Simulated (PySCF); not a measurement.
Rn⁺ (radon, charge +1) across methods

[Xe] 4f14 5d10 6s1 6p5 7s1, high-spin 4P determinant (an excited configuration). All numbers are calculated (PySCF 2.14, scalar relativity through the core potential, in aug-cc-pVQZ-PP with ECP60MDF (7s7p5d3f2g, 92 functions)).

| method | E (hartree) | mean ε 6p α (eV) | mean ε 6p β (eV) | mean ε 7s α (eV) | Σ⟨r²⟩ (bohr²) | ⟨S²⟩ |
| --- | --- | --- | --- | --- | --- | --- |
| LDA | -286.9862 | -20.374 | -19.026 | -7.816 | 73.61 | 3.752 |
| UHF | -286.18191 | -25.277 | -21.233 | -9.206 | 76.33 | 3.761 |
| r2SCAN0 | -287.3797 | -22.122 | -19.819 | -8.159 | 74.10 | 3.758 |
| PBE | -287.3526 | -20.204 | -18.745 | -7.641 | 73.55 | 3.753 |
| M06-L | -287.4400 | -20.008 | -18.586 | -7.354 | 73.78 | 3.753 |
| PBEsol | -287.0945 | -20.234 | -18.780 | -7.659 | 73.31 | 3.753 |
| PBE0 | -287.3285 | -21.682 | -19.671 | -8.146 | 73.78 | 3.754 |
| MN15 | -286.7118 | -22.406 | -20.337 | -8.763 | 73.63 | 3.754 |

(1) Estimate the same row for r2SCAN.

Energies and moments cover only the electrons outside the core potential. Spin-orbit coupling, absent here, splits the open shell strongly. The outer electron is Rydberg-like, and this basis confines it to a smaller radius and binds it less than a complete one would.

Answers

(1) E (hartree) = -287.4391; mean ε 6p α (eV) = -20.771; mean ε 6p β (eV) = -18.939; mean ε 7s α (eV) = -7.590; Σ⟨r²⟩ (bohr²) = 73.68; ⟨S²⟩ = 3.758.
